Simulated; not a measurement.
Q: Predict a relaxed structure of (iPr2Al-mu-Cl)2 (C₁₂H₂₈Al₂Cl₂), charge 0, singlet, at r2SCAN-D4/def2-SVP.

A: 
Cartesian coordinates in Å:
```
Al -0.732 -1.341 0.089
C -1.819 -1.526 1.717
C -1.231 -2.581 2.666
C -3.278 -1.852 1.361
C -0.664 -2.654 -1.378
C -1.866 -2.460 -2.319
C 0.647 -2.715 -2.170
Cl 1.420 -0.668 0.719
Al 0.938 1.509 0.012
C 2.126 1.972 -1.484
C 2.177 0.935 -2.612
C 3.534 2.291 -0.955
C 0.611 2.637 1.590
C 0.148 4.033 1.141
C -0.348 2.040 2.626
Cl -1.119 0.783 -0.825
H -1.804 -0.550 2.240
H -1.196 -3.581 2.196
H -0.204 -2.332 2.984
H -1.840 -2.687 3.583
H -3.908 -1.940 2.266
H -3.738 -1.078 0.722
H -3.361 -2.815 0.824
H -0.799 -3.631 -0.863
H -2.833 -2.468 -1.786
H -1.800 -1.501 -2.862
H -1.912 -3.258 -3.083
H 0.618 -3.513 -2.936
H 1.522 -2.907 -1.526
H 0.839 -1.768 -2.703
H 1.703 2.911 -1.902
H 1.180 0.733 -3.038
H 2.828 1.269 -3.441
H 2.582 -0.027 -2.253
H 3.528 3.085 -0.187
H 4.206 2.629 -1.766
H 4.008 1.401 -0.503
H 1.606 2.751 2.072
H 0.025 4.717 2.002
H -0.832 3.989 0.631
H 0.858 4.512 0.446
H -1.357 1.894 2.201
H -0.004 1.060 2.999
H -0.463 2.703 3.503
```
 This is one stationary point.

The r2SCAN-D4/def2-SVP relaxation behind this (44 atoms in its input) took 51 s (wall time) on one NVIDIA H100 GPU, with 2 threads of AMD EPYC 7R13. The host and GPU were shared with other jobs. The program was a development build.
